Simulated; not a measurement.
NiBr2(IH)2 (C6H8Br2N4Ni), relaxed as a triplet with UKS PBE-D4/def2-SVP, starting from the GFN2-xTB geometry. Force threshold 0.03 eV/Å.

Start:

```xyz
21

Br   -0.059    1.437    2.644
Br    2.934   -0.616    0.306
C     0.551    1.530   -0.641
C     0.913    2.747   -2.487
C    -0.016    3.395   -1.746
C    -0.239   -1.443    0.957
C    -1.721   -2.972    1.657
C    -0.769   -3.621    0.943
N     1.243    1.616   -1.793
N    -0.219    2.635   -0.628
N    -1.375   -1.650    1.652
N     0.120   -2.669    0.529
Ni    0.865    0.246    0.886
H     1.937    0.939   -2.073
H     1.359    2.997   -3.427
H    -0.533    4.316   -1.918
H    -0.835    2.871    0.138
H    -1.873   -0.913    2.130
H    -2.591   -3.339    2.159
H    -0.656   -4.658    0.708
H     0.963   -2.845    0.001
```

Question: Estimate the energy that the relaxation releases and the steps that it takes.

Answer: 11.3 kcal/mol, in 9 steps; 23 s on 2 threads of AMD EPYC 7R13 on a shared host and a share (18 GiB) of an NVIDIA H100 80GB HBM3. No frequencies were taken in this run, so the end may be a saddle point.

Question: Does the start keep its bonding and symmetry?

Answer: By distances, no bond broke or formed. The bond that changes most is Br2–Ni13, from 2.32 to 2.43 Å (atoms count from 1). Point group C2v at the start, C2v at the end, both within 0.05 Å.

Question: Predict the relaxed structure.

Answer: 
Cartesian coordinates in Å:
```
Br -0.210 1.548 2.775
Br 3.097 -0.718 0.201
C 0.692 1.423 -0.364
C 0.712 2.360 -2.434
C -0.241 3.016 -1.690
C -0.016 -1.229 1.061
C -1.756 -2.660 1.358
C -0.799 -3.315 0.617
N 1.257 1.401 -1.599
N -0.228 2.419 -0.441
N -1.246 -1.398 1.610
N 0.240 -2.416 0.452
Ni 1.114 0.320 1.148
H 2.034 0.750 -1.780
H 1.036 2.510 -3.469
H -0.906 3.844 -1.953
H -0.765 2.669 0.401
H -1.647 -0.639 2.179
H -2.733 -2.997 1.719
H -0.785 -4.331 0.210
H 1.152 -2.557 -0.003
```
Bond lengths: 8 × C–N 1.36 to 1.38 Å; 2 × C–C 1.38 Å; 2 × Br–Ni 2.43 Å; 2 × C–Ni 1.92 Å; 4 × C–H 1.09 Å; 4 × H–N 1.03 Å.
